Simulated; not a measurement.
The numbers below are computed, except where a source is named.
Species: Gd2+. Configuration: [Kr] 4d10 4f7 5p6 5d1 6s2 (not the ground configuration). Code: a radial shooting solver on a logarithmic mesh with Libxc functionals. Model: scalar-relativistic Kohn-Sham, r2SCAN, spin-polarised, spherical densities, finite nucleus; open shells are filled with parallel spins first (spin-orbit coupling, left out, can overturn this in heavy ions); meta-GGA in the generalised Kohn-Sham scheme; Fermi nuclear charge, rms radius 5.1569 fm.

Unscreened Slater integrals over Kohn-Sham orbitals (eV). They are taken over the spin-up orbitals. Empty in this configuration: 5s.

| integral | value |
|---|---|
| F0(6s,6s) | 7.9930 |
| F0(6s,5d) | 9.1964 |
| G2(6s,5d) | 2.3348 |
| F0(6s,4f) | 10.367 |
| G3(6s,4f) | 0.44556 |
| F0(6s,5p) | 9.7431 |
| G1(6s,5p) | 0.85005 |
| F0(6s,5s) | 9.9129 |
| G0(6s,5s) | 0.50326 |
| F0(5d,5d) | 12.131 |
| F2(5d,5d) | 6.3781 |
| F4(5d,5d) | 4.2483 |
| F0(5d,4f) | 15.359 |
| F2(5d,4f) | 4.1469 |
| F4(5d,4f) | 2.0738 |
| G1(5d,4f) | 1.8761 |
| G3(5d,4f) | 1.5805 |
| G5(5d,4f) | 1.2208 |
| F0(5d,5p) | 13.788 |
| F2(5d,5p) | 6.8303 |
| G1(5d,5p) | 8.1020 |
| G3(5d,5p) | 5.0356 |
| F0(5d,5s) | 14.298 |
| G2(5d,5s) | 5.2971 |
| F0(4f,4f) | 30.981 |
| F2(4f,4f) | 14.792 |
| F4(4f,4f) | 9.2927 |
| F6(4f,4f) | 6.6887 |
| F0(4f,5p) | 19.855 |
| F2(4f,5p) | 6.9760 |
| G2(4f,5p) | 3.5117 |
| G4(4f,5p) | 2.7602 |
| F0(4f,5s) | 21.977 |
| G3(4f,5s) | 4.0899 |
| F0(5p,5p) | 16.584 |
| F2(5p,5p) | 8.9827 |
| F0(5p,5s) | 17.600 |
| G1(5p,5s) | 11.860 |
| F0(5s,5s) | 18.891 |

Derived for the open shells (J is the average intra-shell exchange parameter used in DFT+U). 4f: F4/F2 = 0.628, F6/F2 = 0.452, J = (286 F2 + 195 F4 + 250 F6)/6435 = 1.199 eV. 5d: Racah B = F2/49 - 5 F4/441 = 0.08200 eV, C = 35 F4/441 = 0.3372 eV, C/B = 4.11, F4/F2 = 0.666, J = (F2 + F4)/14 = 0.7590 eV.

The calculation behind this took 0.32 s of wall time on one thread (processor not recorded).
